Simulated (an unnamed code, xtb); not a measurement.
**Two isomers of C4H9N3Si**

Structure a is `N[SiH2]Cc1cn[nH]c1`, a singlet and structure b is `N#C[SiH]1NCCCN1`, a singlet. Both are isolated molecules in the gas phase, relaxed with PBE0-D3(BJ)/def2-SVP, each in the lowest conformer that the search found.

Task: Estimate which is lower in electronic energy at CCSD(T)/def2-SVP + ΔMP2/def2-TZVPP, and by roughly how much.

Result: The CCSD(T)/def2-SVP + ΔMP2/def2-TZVPP calculation puts structure b lower, by 1.137 eV.

Level by level:

```csv
level,geometry,E(b) − E(a) (eV),departure from the last row (eV),"job, with rough time for the two"
PBE0-D3(BJ)/def2-SVP,PBE0-D3(BJ)/def2-SVP,−0.601,+0.536,"optimisation, 92 s"
HF/def2-SVP,PBE0-D3(BJ)/def2-SVP,−1.506,−0.369,part of the CCSD(T) run
MP2/def2-SVP,PBE0-D3(BJ)/def2-SVP,−0.968,+0.169,part of the CCSD(T) run
CCSD(T)/def2-SVP,PBE0-D3(BJ)/def2-SVP,−1.078,+0.059,single point
CCSD(T)/def2-SVP + ΔMP2/def2-TZVPP,PBE0-D3(BJ)/def2-SVP,−1.137,,"single point, 2.4 min"
```

As drawn, b has 1 C≡N, 1 N–Si, 2 C–N, 1 C–C, 2 C–H in place of 2 C∷C, 2 C∷N, 1 N∷N, 1 N–H, 1 Si–H (∷ is an aromatic bond). Structure a has a 5-membered ring (with an aromatic ring), b a 6-membered ring.

The levels shown agree on the order. The largest departure from CCSD(T)/def2-SVP + ΔMP2/def2-TZVPP is that of PBE0-D3(BJ)/def2-SVP, 0.536 eV. Levels run at GFN2-xTB geometries aren't shown. The last row adds to CCSD(T) the change of the MP2 difference between the two basis sets, here −0.059 eV.

With thermal terms from frequencies at re-optimised GFN2-xTB minima (ideal gas, soft modes damped towards free rotors, one conformer each, 298.15 K, 1 atm): on the last row, ΔE + ΔZPE = −1.030, ΔH = −1.034, ΔG = −1.016 eV.

The correlated steps freeze 12 core orbitals. Programs: unnamed code, xtb 6.7.1; the last row on 4 threads of Arm Neoverse V1 on a shared host.

Wall time of the runs with 17 atoms in the input: unnamed code (10 runs), 0.24 to 59 s each. They ran on 4 threads of Arm Neoverse V1. Each time covers all that its run computed. The machines were shared with other jobs. The unnamed code was a development build.
